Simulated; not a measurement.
Relaxed structures of C2H4BF, singlet (PBE0-D4/def2-TZVP; forces vanish, vibrations not checked; lower isomers may exist, and structures with a doubtful reference or unclear bonds are left out; Å). Program: an electronic-structure code. Basis: def2-TZVPP. Cores are frozen in the correlated methods.

(1) Rank them by CCSD(T) energy, lowest first, and give each one's height above the lowest. Links in brackets join atoms within 1.22 times the sum of their covalent radii (1.1 for two metals). (An estimate is asked for; the value comes from the calculation.)
A.
C₂H₄BF ([BH2][C]([CH2])[F])
```
8
angstrom
B -0.3607 1.1820 -0.4189
C -0.1452 -0.3342 -0.3170
C 0.4909 -0.9299 0.6943
F -0.6266 -1.1167 -1.3080
H -0.9371 1.6607 -1.3463
H 0.0680 1.8643 0.4612
H 0.6273 -2.0051 0.7377
H 0.8834 -0.3212 1.4970
```
B.
C₂H₄BF ([BH][CH][CH2][F])
```
8
angstrom
B -0.9966 1.2763 0.0448
C -0.3557 0.1677 -0.4656
C 0.6047 -0.7140 0.2553
F 1.8760 -0.6262 -0.3031
H -0.5670 -0.1065 -1.5000
H -1.5608 2.2135 0.4739
H 0.3047 -1.7640 0.1838
H 0.6948 -0.4468 1.3109
```
C.
a complex of C₂H₃B ([BH2][C][CH]) + HF
```
8
angstrom
B -0.2586 1.4267 -0.1511
C 0.1814 0.0491 0.2684
C 0.5341 -1.0608 0.6011
F -0.7129 -1.7590 -2.0966
H -0.8098 1.5776 -1.1963
H -0.0477 2.3500 0.5724
H 0.8548 -2.0280 0.9183
H -0.3866 -1.3612 -1.3201
```

The T1 diagnostic stays at or below 0.013. The restricted Hartree–Fock reference is unstable towards an unrestricted one at one or more of these structures.

Results:

(1) The calculation gives: A (0.0 kJ/mol), C (68.9 kJ/mol), B (83.9 kJ/mol). Heights count from the lowest.

For scale, one of the runs: CCSD(T)/def2-TZVPP, 180 basis functions, launched by `dft run in.yaml --threads 2 --pin off --events-out ev --progress --plain --max-ram 4352MiB`. Hardware: 2 CPU threads of an Arm Neoverse V1, shared host. Wall time 47 s; peak host memory 1.9 GiB.
